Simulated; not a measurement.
The gradient vanishes at this geometry of [CH3O2]+.

```xyz
6

O      1.0803     0.5935     0.0000
C     -0.0001    -0.0849     0.0000
O     -1.0795     0.5950     0.0000
H      1.8953     0.0400     0.0000
H     -0.0008    -1.1861     0.0000
H     -1.8952     0.0427     0.0000
```
Charge +1, spin multiplicity 1.

Minimum or saddle, according to PBE/def2-TZVP, restricted?

Minimum. Vibrational wavenumbers (cm⁻¹): 604, 625, 721, 1032, 1118, 1169, 1322, 1406, 1673, 3056, 3568, 3582. Another start of this set ends 0.066 eV lower at this level (same bonds; that end against this one: another conformation, H–O–C–O torsions 0/180° against 180°; Cs).
